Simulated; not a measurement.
Isoelectronic series with 2 electrons, all held in the configuration [He], which need not be the ground one along the series. Method: Dirac Kohn-Sham, PBE, spin-unpolarised, spherical densities, point nucleus; computed with a radial shooting solver on a logarithmic mesh with Libxc functionals. Total energies (hartree) and mean radii <r> (bohr) (* marks an orbital that is empty in some or all of the ions):

ion    E (hartree)   2s1/2*    1s1/2
Ta71+   -5720.9498  0.07427  0.01856
W72+    -5894.2358  0.07298  0.01825
Re73+   -6070.8669  0.07173  0.01794
Os74+   -6250.9001  0.07051  0.01764
Ir75+   -6434.3945  0.06932  0.01734
Pt76+   -6621.4121  0.06815  0.01706
Au77+   -6812.0174  0.06701  0.01677
Hg78+   -7006.2777  0.06589  0.01650
Tl79+   -7204.2637  0.06479  0.01623
Pb80+   -7406.0490  0.06372  0.01596
Bi81+   -7611.7107  0.06267  0.01570
Po82+   -7821.3296  0.06163  0.01545
At83+   -8034.9903  0.06062  0.01520
Rn84+   -8252.7818  0.05963  0.01495
Fr85+   -8474.7972  0.05866  0.01471

Time and hardware: 15 timed runs behind this needed 0.03 s of wall time each, on one thread (processor not recorded).
